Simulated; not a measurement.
Starting geometry of a relaxation: [B5]−, start arrangement: zigzag chain.

```xyz
5

B     -0.3415     0.0000    -2.9709
B      0.5122     0.0000    -1.4854
B     -0.3415     0.0000     0.0000
B      0.5122     0.0000     1.4854
B     -0.3415     0.0000     2.9709
```
Charge -1, spin multiplicity 1.

Does this structure survive relaxation with B3LYP (VWN5)-D3(BJ)/def2-TZVPD, restricted, and what comes out?

After 8 energy evaluations the energy has fallen by 1.74 eV and the network of the start is kept, and the end is a linear chain B–B–B–B–B. The end point (D∞h): minimum.

Final geometry:
```xyz
5

B     -0.0006     0.0000    -3.1745
B     -0.0002     0.0000    -1.5130
B      0.0014     0.0000     0.0000
B     -0.0002     0.0000     1.5130
B     -0.0006     0.0000     3.1745
```

Another start of this set ends 3.38 eV lower at this level (planar, 7 bonds (2 B with 2 neighbours, 2 B with 3 neighbours, 1 B with 4 neighbours); C2v). The multiplicity was held at 1; other spin states were not compared, and one may lie lower. Bonds are judged by distance (1.2 times the sum of covalent radii, 1.32 for bridging hydrogen, 1.5 where pieces are held stiffly; atoms across a flat four-ring of two O, N, S or halogen bridges, and doubly bridged s-block atoms, are not joined).
